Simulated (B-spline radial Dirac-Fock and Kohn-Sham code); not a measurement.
The Lu-like isoelectronic sequence (71 electrons), Z = 102 to 110

Model: multi-electron Dirac-Fock with separately optimised hole states, Breit and Lamb-shift corrections added in first order. Program: a radial B-spline solver. Binding energies in eV, tabulated ground configurations ([Xe] 4f14 5d3 throughout). The model has no electron correlation.

| ion | 4s | 4p3/2 | 4f5/2 | outermost level | NIST ionisation energy |
| --- | --- | --- | --- | --- | --- |
| No³¹⁺ | 3017.2 | 2380.7 | 1554.8 | 957.3 (5d) | 969 ± 4 |
| Lr³²⁺ | 3143.8 | 2477.1 | 1633.7 | 1007.4 (5d) | 1020 ± 4 |
| Rf³³⁺ | ? | ? | ? | ? | ? |
| Db³⁴⁺ | 3407.5 | 2675.9 | 1796.8 | 1111.2 (5d) | 1126 ± 5 |
| Sg³⁵⁺ | 3544.5 | 2778.2 | 1880.9 | 1164.8 (5d) | 1181 ± 5 |
| Bh³⁶⁺ | 3685.2 | 2882.4 | 1966.7 | 1219.6 (5d) | 1237 ± 5 |
| Hs³⁷⁺ | 3829.5 | 2988.5 | 2054.3 | 1275.5 (5d) | 1294 ± 4 |
| Mt³⁸⁺ | 3977.5 | 3096.6 | 2143.5 | 1332.5 (5d) | 1352 ± 4 |
| Ds³⁹⁺ | 4129.4 | 3206.6 | 2234.5 | 1390.8 (5d) | 1412 ± 4 |

Q: Fill in the row of Rf³³⁺.

A: 4s 3273.9, 4p3/2 2575.6, 4f5/2 1714.4, outermost 1058.7 (5d), NIST 1073 ± 5 eV.

NIST's values are for the lowest levels; a dash marks a value that is missing or belongs to another shell. Their kind here: theoretical. Where a p, d or f shell is open in either ion the computed value averages over both j values and all terms, while the table refers to the lowest levels; that difference holds spin-orbit splitting (largest in heavy or highly charged ions), term energies where several electrons share open shells, and correlation, and it can reach 10 % or more.
